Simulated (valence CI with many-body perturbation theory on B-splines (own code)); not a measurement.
## Energy levels of Mc¹⁰²⁺

Level of theory: configuration interaction combined with many-body perturbation theory (CI+MBPT): three valence electrons over a frozen Dirac-Fock core [Ne], radial functions for each j: 11 s, 11 p, 9 d, 7 f, 5 g, 2 h, 1 i, with the one-electron correlation potential Σ1 (screened to all orders), the two-electron term Σ2, the three-electron term Σ3, Breit, model QED; selected single and double excitations, second order for the rest (own B-spline code, finite nucleus).

The last digits are not significant, and no measured levels were compared; by estimate large intervals hold to a few tenths of a per cent, small ones and those within an open d or f shell to about a per cent. The start configuration was taken from a lighter ion of the sequence.

Levels 1 to 45 of 75, with energies above the lowest level, (3s^2 3p1/2) J=1/2. "Leading %" is the weight of the configuration and term that name the level; weights of strongly mixed levels are sums over their largest components and can fall short. In the jj column 3d3/2^4 stands for four electrons in 3d with j = 3/2. Lifetimes count E1, E2, E3, M1 and M2 decay at the calculated energies, and are blank where another channel may lead or the interval is too uncertain; long ones can be off by a factor of two.

```tsv
No.	Configuration	Term	J	E (eV)	Leading %	Second component	g	Lifetime	Leading jj
1	3s2 3p	2P°	1/2	0.0	100		0.608		3s^2 3p1/2 (100 %)
2	3s 3p2	4P	1/2	329.9	46	33 % 3s 3p2 2S	1.969	10.4 ps	3s 3p1/2^2 (100 %)
3	3s2 3p	2P°	3/2	3534.5	99		1.297	2.70 ps	3s^2 3p3/2 (99 %)
4	3s 3p2	4P	3/2	3803.1	85	12 % 3s 3p2 2D	1.563	399 fs	3s 3p1/2 3p3/2 (98 %)
5	3s 3p2	2D	5/2	3836.1	66	34 % 3s 3p2 4P	1.292	13.2 ps	3s 3p1/2 3p3/2 (100 %)
6	3s 3p2	2D	3/2	3863.8	37	30 % 3s 3p2 2P	0.967	21.4 fs	3s 3p1/2 3p3/2 (72 %)
7	3s 3p2	2P	1/2	3889.6	67	33 % 3s 3p2 4P	1.299	3.63 fs	3s 3p1/2 3p3/2 (100 %)
8	3s2 3d	2D	3/2	3956.6	70	18 % 3s 3p2 2D	0.820	2.57 fs	3s^2 3d3/2 (70 %)
9	3s 3p 3d	4F°	3/2	4166.2	64	13 % 3s 3p 3d 2D°	0.604	836 fs	3s 3p1/2 3d3/2 (90 %)
10	3p3	2P°	3/2	4201.8	32	18 % 3p3 2D°	1.138	36.9 fs	3p1/2^2 3p3/2 (65 %)
11	3s 3p 3d	2F°	5/2	4203.9	39	36 % 3s 3p 3d 4F°	0.974	7.30 ps	3s 3p1/2 3d3/2 (100 %)
12	3s 3p 3d	4D°	1/2	4260.2	51	43 % 3s 3p 3d 2P°	0.413	4.62 fs	3s 3p1/2 3d3/2 (100 %)
13	3s 3p 3d	2P°	3/2	4284.8	23	21 % 3s 3p 3d 4D°	1.225	2.55 fs	3s 3p1/2 3d3/2 (76 %)
14	3s2 3d	2D	5/2	4549.5	99		1.166	256 fs	3s^2 3d5/2 (99 %)
15	3p2 3d	2D	3/2	4566.7	44	31 % 3p2 3d 4F	0.761	1.83 ps	3p1/2^2 3d3/2 (99 %)
16	3s 3p 3d	4P°	5/2	4823.8	38	32 % 3s 3p 3d 4D°	1.332	261 fs	3s 3p1/2 3d5/2 (100 %)
17	3s 3p 3d	2F°	7/2	4852.5	42	35 % 3s 3p 3d 4F°	1.200	289 fs	3s 3p1/2 3d5/2 (100 %)
18	3s 3p 3d	2F°	5/2	4872.4	49	25 % 3s 3p 3d 2D°	1.010	260 fs	3s 3p1/2 3d5/2 (100 %)
19	3s 3p 3d	2P°	3/2	4876.3	40	30 % 3s 3p 3d 2D°	1.112	144 fs	3s 3p1/2 3d5/2 (99 %)
20	3p2 3d	2D	5/2	5217.7	38	18 % 3p2 3d 4D	1.167	260 fs	3p1/2^2 3d5/2 (99 %)
21	3s 3p2	4P	5/2	7358.4	66	34 % 3s 3p2 2D	1.423	14.8 fs	3s 3p3/2^2 (100 %)
22	3s 3p2	2S	1/2	7425.8	67	21 % 3s 3p2 4P	1.935	4.92 fs	3s 3p3/2^2 (100 %)
23	3s 3p2	2P	3/2	7437.5	56	33 % 3s 3p2 2D	1.168	2.43 fs	3s 3p3/2^2 (100 %)
24	3p3	2D°	5/2	7699.3	52	19 % 3s 3p 3d 4D°	1.179	10.7 fs	3p1/2 3p3/2^2 (52 %)
25	3p3	4S°	3/2	7716.6	43	35 % 3p3 2D°	1.413	4.16 fs	3p1/2 3p3/2^2 (78 %)
26	3s 3p 3d	4P°	1/2	7742.3	56	31 % 3p3 2P°	1.720	5.11 fs	3s 3p3/2 3d3/2 (69 %)
27	3s 3p 3d	4D°	3/2	7746.0	40	23 % 3s 3p 3d 4P°	1.210	3.42 fs	3s 3p3/2 3d3/2 (86 %)
28	3p3	2P°	1/2	7751.8	45	24 % 3s 3p 3d 4P°	0.985	4.98 fs	3s 3p3/2 3d3/2 (55 %)
29	3s 3p 3d	2F°	7/2	7756.4	49	42 % 3s 3p 3d 4F°	1.169	6.28 fs	3s 3p3/2 3d3/2 (100 %)
30	3p3	2D°	5/2	7762.1	30	25 % 3s 3p 3d 4F°	1.108	3.09 fs	3s 3p3/2 3d3/2 (70 %)
31	3s 3p 3d	2D°	3/2	7813.4	54	16 % 3s 3p 3d 4P°	0.996	2.13 fs	3s 3p3/2 3d3/2 (92 %)
32	3s 3p 3d	2F°	5/2	7829.4	50	18 % 3p3 2D°	0.987	1.76 fs	3s 3p3/2 3d3/2 (82 %)
33	3s 3p 3d	2P°	1/2	7846.4	51	24 % 3p3 2P°	0.602	1.66 fs	3s 3p3/2 3d3/2 (76 %)
34	3p2 3d	2F	5/2	8045.2	44	34 % 3p2 3d 4F	0.935	9.67 fs	3p1/2 3p3/2 3d3/2 (89 %)
35	3p2 3d	4F	3/2	8061.6	41	25 % 3p2 3d 4D	0.848	5.82 fs	3p1/2 3p3/2 3d3/2 (97 %)
36	3p2 3d	4D	1/2	8068.3	80	16 % 3p2 3d 2P	0.153	4.81 fs	3p1/2 3p3/2 3d3/2 (100 %)
37	3p2 3d	2G	7/2	8075.5	58	25 % 3p2 3d 2F	0.975	5.19 fs	3p1/2 3p3/2 3d3/2 (100 %)
38	3s 3d2	4F	3/2	8116.7	29	19 % 3p2 3d 2D	0.883	3.25 fs	3p1/2 3p3/2 3d3/2 (55 %)
39	3p2 3d	2D	5/2	8119.7	26	23 % 3p2 3d 4F	1.075	3.66 fs	3p1/2 3p3/2 3d3/2 (77 %)
40	3p2 3d	2P	1/2	8127.7	28	26 % 3p2 3d 4P	1.696	4.58 fs	3p1/2 3p3/2 3d3/2 (76 %)
41	3s 3d2	4F	3/2	8160.7	40	20 % 3p2 3d 2D	0.781	2.16 fs	3s 3d3/2^2 (53 %)
42	3s 3d2	4F	5/2	8187.9	24	20 % 3s 3d2 2F	1.033	1.81 fs	3s 3d3/2^2 (66 %)
43	3s 3d2	4P	1/2	8220.7	36	28 % 3s 3d2 2S	1.950	1.89 fs	3s 3d3/2^2 (76 %)
44	3s 3p 3d	4F°	9/2	8324.5	100		1.296	4.67 ps	3s 3p3/2 3d5/2 (100 %)
45	3s 3p 3d	2D°	5/2	8363.3	44	39 % 3s 3p 3d 4P°	1.322	25.2 fs	3s 3p3/2 3d5/2 (100 %)
```

The ionisation energy to 3s2 1S_0 of the next ion comes out as 21144 eV. All 75 levels together are meant to be complete up to 9099.3 eV.

Cost: the run behind this took 91 s on one thread of Arm Neoverse V2. The host was shared, so the time is rough.
